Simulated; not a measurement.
Name a neutral molecule of C, F, O, Si and H with HOMO–LUMO gap (PBE0/def2-TZVPP) between 8.00 and 8.30 eV and size of the dipole moment (B3LYP/def2-TZVPP) between 1.95 and 2.25 D (PBE0-D4/def2-TZVP geometry).

`C[SiH](F)CO` (8.01 eV, 2.12 D); `C#C[SiH](O)F` (8.18 eV, 2.25 D); `OC[SiH](F)F` (8.16 eV, 2.07 D); `O=COC(F)[SiH3]` (8.19 eV, 2.25 D); `F[SiH]1C[SiH2]O1` (8.20 eV, 2.21 D). Other molecules can fit too; these were computed, each in one conformer that needn't be the lowest.

B3LYP here is the variant with VWN-RPA as its local correlation; programs differ in this.

Wall-clock time of a run on species here: PBE0-D4/def2-TZVP vibrational analysis, 2.5 min. It ran on 2 threads of Arm Neoverse V1. Shared host; development build.
